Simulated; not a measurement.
Coulomb parameter of the 5f shell of the plutonium ion Pu+ in the model configuration [Rn] 5f5 7s1 7p1, as a second difference U = [E(n + 0.25) + E(n - 0.25) - 2 E(n)] / (0.25)^2 with all orbitals relaxed. "Bare": the charge of the atom changes with n. "Screened": the 7p shell takes up the change at fixed total charge, which measures U(5f,5f) + U(7p,7p) - 2 U(5f,7p). Method: scalar-relativistic Kohn-Sham, r2SCAN, spin-unpolarised, spherical densities, finite nucleus; meta-GGA in the generalised Kohn-Sham scheme; Fermi nuclear charge, rms radius 5.8948 fm; computed with a radial shooting solver on a logarithmic mesh with Libxc functionals.

case                     configuration  E - E(n) (eV)
start                 [Rn] 5f5 7s1 7p1          0.000
bare +0.25         [Rn] 5f5.25 7s1 7p1         -3.161
bare -0.25         [Rn] 5f4.75 7s1 7p1          3.910
screened +0.25  [Rn] 5f5.25 7s1 7p0.75         -1.751
screened -0.25  [Rn] 5f4.75 7s1 7p1.25          2.066

U(bare) = 11.987 eV, U(screened by 7p) = 5.042 eV, against the Slater integral F0(5f,5f) = 18.986 eV with frozen orbitals.

Time and hardware: 5 timed runs behind this took 0.17 to 0.19 s of wall time each (median 0.18 s), on one thread (processor not recorded).
